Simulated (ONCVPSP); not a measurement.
**mendelevium, ONCV: configuration errors across variants**

```
Element                 : Md
Generator               : ONCVPSP 4.0.1
Type                    : optimised norm-conserving Vanderbilt (ONCV)
Functional              : PBE
Relativity              : scalar-relativistic
Frozen core             : [Xe] 4f14 5d10
Valence charge          : 23
Reference configuration : 5f12.5 6s2 6p6 6d0.5 7s2
Partial waves           : 6s+7s: rc 2.30 bohr, ncon 5, nbas 8, qcut 5 1/bohr, 2 projectors; 6p: rc 1.80 bohr, ncon 4, nbas 9, qcut 5 1/bohr, 2 projectors, debl 1.5 Ha; 6d: rc 2.35 bohr, ncon 4, nbas 8, qcut 4.1 1/bohr, 2 projectors, debl 2.8 Ha; 5f: rc 1.40 bohr, ncon 3, nbas 8, qcut 11.7 1/bohr, local
Local potential         : the f channel
Core correction         : none
```

All-electron excitation energies from the reference (eV): (1) 5f13 6s2 6p6 6d0 7s2 -3.041; (2) 5f13 6s2 6p6 6d0 7s1 3.768; (3) 5f12 6s2 6p6 6d1 7s1 11.738.

1 further variants failed, have other tests or too few solved ones, and are left out.

A true bound ghost makes a file unfit for plane-wave use even where its test errors are small: the radial tests pick states by their node count and pass the ghost by.

Errors AE − PS in meV (a dash: test not solved or not reliable):

```
      change  (1)   (2)   (3)  bound ghosts  GHOST(+) flags above zero
        base  -27   -28   +13             s                       p, d
 f: qcut 7.1  -11  -8.4   +27          s, p                          d
 f: qcut 8.3  -21   -20   +14             p                       s, d
f: qcut 10.6  -27   -27   +12             s                       p, d
  f: qcut 12  -27   -28   +13          s, p                          d
f: qcut 12.9    –     –     –             s                          d
f: qcut 14.2  -29   -30  +7.8          s, p                          d
f: qcut 14.9  -29   -30  +8.2          s, p                          d
f: qcut 16.3  -29   -30  +8.6          s, p                          d
```

Problem. Give the same row for: f: qcut 9.1.

Solution. -23, -23, +15; bound ghosts: s; GHOST(+) flags above zero: p, d.

Run times: 10 timed runs behind this took 6 to 7.4 s of wall time each (median 7.1 s), on one thread (processor not recorded).
